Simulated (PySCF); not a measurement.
Geometry (Å), atoms numbered from 1 in this order:
```xyz
17

C    -0.4105   -1.1316   -0.6540
B    -0.6659    0.0796    0.2455
B     1.4718    0.2727   -1.4952
B     0.6379    1.2035   -0.2263
B     1.0198   -0.4639    0.0657
C     0.6884   -1.0336   -1.5469
H    -0.8286   -2.1178   -0.4319
Si   -1.8361    0.1795    1.8740
H    -2.5374    1.5006    1.9626
H    -1.0605    0.0003    3.1424
H    -2.8860   -0.8892    1.8373
H     2.5489    0.5200   -1.9593
H     0.9864    2.2071    0.3257
H     1.7285   -0.9686    0.8867
H     1.1004   -1.9462   -1.9878
H    -0.6982    1.2264   -0.4165
H     0.7125    1.3606   -1.5615
```

One computed conformer, fast rotation and ring inversion assumed for equivalent nuclei, no solvent model, no relativistic terms. KT2/pcSseg-1 with gauge-including orbitals; PBE0-D3(BJ)/def2-SVP geometry; PySCF.

δ = σ(ref) − σ, references computed at the same level: 13C, 1H, 29Si vs TMS; BF3·OEt2 for 11B.

| atoms | nucleus | count | δ (ppm) |
| --- | --- | --- | --- |
| Si8 | 29Si | 1 | -104.2 |
| H12 | 1H | 1 | ? |
| H13 | 1H | 1 | 3.93 |
| B2 | 11B | 1 | -9.2 |
| C6 | 13C | 1 | ? |
| B4 | 11B | 1 | ? |
| H7 | 1H | 1 | 6.53 |
| H16 | 1H | 1 | -2.08 |
| B3 | 11B | 1 | -5.8 |
| H17 | 1H | 1 | -2.08 |
| H15 | 1H | 1 | 6.57 |
| B5 | 11B | 1 | ? |
| H14 | 1H | 1 | -0.73 |
| C1 | 13C | 1 | 124.2 |
| H9/H10/H11 | 1H | 3 | ? |

Problem. Estimate the values marked ?.

Solution. 
- C6: 121.2 ppm, carbon bonded to C, 2 B, H
- H12: 4.03 ppm, hydrogen on a boron bonded to C, 2 B
- H9/H10/H11: 3.75 ppm, hydrogen on a silicon bonded to B
- B4: -6.3 ppm, boron bonded to 3 B, 3 H
- B5: -59.3 ppm, boron bonded to 2 C, 3 B, H

Hydrogens on boron are broadened and split by 11B (spin 3/2, 80 %) and 10B (spin 3). A carbon bonded to boron is broadened by the quadrupolar boron nucleus and is often missing from a measured spectrum. Shifts are as computed. Against solution values, carbons near 30 ppm lie about +2 ppm off and those near 130 ppm about -5 ppm. Of 1211 compounds with measured shifts, 218 miss one by over three times the rms of a fit or turn the order of signals round; such compounds aren't used in these exercises.

Timing: the KT2/pcSseg-1 NMR shielding run behind this (17 atoms in its input) needed 32 s of wall time on one thread of Arm Neoverse V1, with a peak memory of 0.88 GiB. The host was shared with other jobs, which can slow a run.
